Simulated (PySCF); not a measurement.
Isomers of C7H18P2, from PySCF 2.14.0, PBE0-D3(BJ)/def2-SVP geometry optimisation, gas phase. One conformer each, no zero-point energy, no frequencies.

Question: Which isomer lies lowest at this level?
A. `[CH3:1][CH:2]([CH3:3])[P:4]([CH3:5])[CH2:6][P:7]([CH3:8])[CH3:9]` with C1–C2–P4–C5 65°, C2–P4–C6–P7 -176°, P4–C6–P7–C8 -177°: A = 2052, B = 567.6, C = 523.5 MHz, dipole 1.63 D
B. `[CH3:1][P:2]([CH2:3][CH2:4][PH2:5])[C:6]([CH3:7])([CH3:8])[CH3:9]` with C1–P2–C3–C4 -62°, P2–C3–C4–P5 -45°, C3–C4–P5–H -158° and -63°: A = 2076, B = 598.1, C = 577.8 MHz, dipole 2.17 D
C. `[CH3:1][CH2:2][P:3]([CH2:4][CH2:5][PH2:6])[CH:7]([CH3:8])[CH3:9]` with C1–C2–P3–C4 160°, C2–P3–C4–C5 -82°, P3–C4–C5–P6 -176°, C4–C5–P6–H -76° and -170°, C2–P3–C7–C8 61°: A = 1578, B = 548.3, C = 432.3 MHz, dipole 1.59 D

Answer: A. That is `CC(C)P(C)CP(C)C`, 9.3 kcal/mol below the next.

```csv
SMILES,mapped SMILES,E (Eh),relative (kcal/mol),relative (kJ/mol),dipole (D)
CC(C)P(C)CP(C)C,[CH3:1][CH:2]([CH3:3])[P:4]([CH3:5])[CH2:6][P:7]([CH3:8])[CH3:9],-959.31359,0.0,0.0,1.63
CP(CCP)C(C)(C)C,[CH3:1][P:2]([CH2:3][CH2:4][PH2:5])[C:6]([CH3:7])([CH3:8])[CH3:9],-959.29881,9.3,38.8,2.17
CCP(CCP)C(C)C,[CH3:1][CH2:2][P:3]([CH2:4][CH2:5][PH2:6])[CH:7]([CH3:8])[CH3:9],-959.29633,10.8,45.3,1.59
```

Cost: 3 timed runs behind this (PBE0-D3(BJ)/def2-SVP geometry optimisation; inputs of 27 atoms) needed 4.1 to 4.9 min of wall time each, on one thread of Arm Neoverse V1 or Arm Neoverse V2. The hosts were shared with other jobs, which can slow a run.
